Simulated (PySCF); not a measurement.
**TDDFT excited states: C4H5NSi**

Compound: C4H5NSi.
Cartesian coordinates in Å at the GFN2-xTB level; atoms count from 1:
```xyz
11
C4H5NSi angstrom
C      2.3363    1.5285   -0.9789
C      1.6124    0.8282   -0.3220
Si     0.4974   -0.2472    0.6883
C     -1.1622   -0.2690   -0.2867
C     -2.1294   -1.0726    0.3861
N     -2.8811   -1.7247    0.9522
H      2.9727    2.1397   -1.5526
H      0.2810    0.3525    2.0066
H      1.0392   -1.6058    0.7572
H     -1.0061   -0.6715   -1.2893
H     -1.5547    0.7446   -0.3867
```

Theory: TDDFT PBE0/def2-SVPD, vertical, gas phase, core orbitals frozen in the response (PySCF 2.14.0, density-fitted response routines).

```json
{"state": "S1", "E (eV)": "6.14", "E (kJ/mol)": "592", "λ (nm)": "202.1", "f": "0.0001", "symmetry": "–", "main configurations (H = HOMO, L = LUMO)": "H-1→L (67%), H→L+1 (22%)"}
{"state": "S2", "E (eV)": "6.38", "E (kJ/mol)": "616", "λ (nm)": "194.3", "f": "0.011", "symmetry": "A′", "main configurations (H = HOMO, L = LUMO)": "H→L (48%), H-1→L+1 (42%)"}
{"state": "S3", "E (eV)": "6.40", "E (kJ/mol)": "618", "λ (nm)": "193.6", "f": "0.0007", "symmetry": "–", "main configurations (H = HOMO, L = LUMO)": "H→L+1 (61%), H-1→L (26%), H-2→L+1 (11%)"}
{"state": "S4", "E (eV)": "7.40", "E (kJ/mol)": "714", "λ (nm)": "167.6", "f": "0.156", "symmetry": "A′", "main configurations (H = HOMO, L = LUMO)": "H-2→L (52%), H→L (32%)"}
{"state": "S5", "E (eV)": "7.47", "E (kJ/mol)": "721", "λ (nm)": "166.0", "f": "0.0000", "symmetry": "–", "main configurations (H = HOMO, L = LUMO)": "H-2→L+1 (38%), H→L+4 (24%), H-2→L+4 (16%)"}
{"state": "S6", "E (eV)": "7.71", "E (kJ/mol)": "744", "λ (nm)": "160.8", "f": "0.0007", "symmetry": "–", "main configurations (H = HOMO, L = LUMO)": "H-3→L (66%), H-2→L+1 (13%)"}
{"state": "S7", "E (eV)": "7.74", "E (kJ/mol)": "746", "λ (nm)": "160.3", "f": "0.0055", "symmetry": "A′", "main configurations (H = HOMO, L = LUMO)": "H→L+2 (66%), H-3→L+4 (9%)"}
{"state": "S8", "E (eV)": "7.88", "E (kJ/mol)": "761", "λ (nm)": "157.3", "f": "0.0072", "symmetry": "A′", "main configurations (H = HOMO, L = LUMO)": "H→L+3 (72%), H→L+2 (17%)"}
```

Triplets (Tamm–Dancoff): T1 4.97 eV, H-1→L+1 (40%), H→L (35%), H-2→L (11%); T2 5.46 eV, H-1→L (49%), H→L+1 (31%), H-2→L+1 (9%); T3 5.46 eV, H-1→L+1 (51%), H→L (31%).

The lowest singlet lies at 6.14 eV (202 nm, ultraviolet) and is dark (f under 0.0005); its leading configuration is HOMO-1→LUMO (67%). The strongest level in the table is S4 at 7.40 eV (168 nm, f = 0.156). Löwdin shares by element: HOMO carbon 65% or more, nitrogen 13% (atoms not listed hold the other 22%); LUMO carbon 54% or more, silicon 22% (atoms not listed hold the other 24%). Orbital energies (eV): HOMO-3 -9.50, HOMO-2 -9.27, HOMO-1 -8.75, HOMO -8.60, LUMO -0.65, LUMO+1 -0.38, LUMO+2 0.30. The listed states span 1.75 eV, and the widest gap between neighbours is 1.00 eV (S3 to S4). Of the 8 states listed, 2 reach f = 0.01 and 2 stay under 0.0005. Symmetry labels in Cs follow from the direction of the transition dipole and are given only for states with f of 0.002 or more. The window holds the lowest 8 singlets.

Hardware: Intel Xeon at 2.50 GHz, one thread, no GPU, shared host. Cost: 41 s of wall time, 0.69 GiB resident at most.

One conformer stands for the species.
